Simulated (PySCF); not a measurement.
Proton-shift isomers of Oc1ccncc1. Isolated molecules, 0 K electronic values unless said otherwise. One relaxed conformer stands for each flexible species; it need not be the lowest. Strings in code marks are SMILES.

The HOMO–LUMO gap from two functionals at the same geometries (B3LYP-D3(BJ)/def2-SVP), both in PySCF: PBE-D3(BJ)/def2-TZVP and TPSSh-D3(BJ)/def2-TZVP. 

```
species                             PBE-D3(BJ)/def2-TZVP (eV)  TPSSh-D3(BJ)/def2-TZVP (eV)
----------------------------------  -------------------------  ---------------------------
`n1ccc(cc1)O` (H–O–C–C torsion 0°)                       4.36                         5.65
`O=C1C=CN=CC1`                                           2.42                         3.64
`c1c(=O)cc[nH]c1`                                        3.42                         4.71
```

Over these rows, drawn at random from the members with no instability flagged (it was tested for open shells, ions and some series alone), PBE minus TPSSh-D3(BJ): mean -1.27 eV, from -1.30 eV to -1.22 eV.
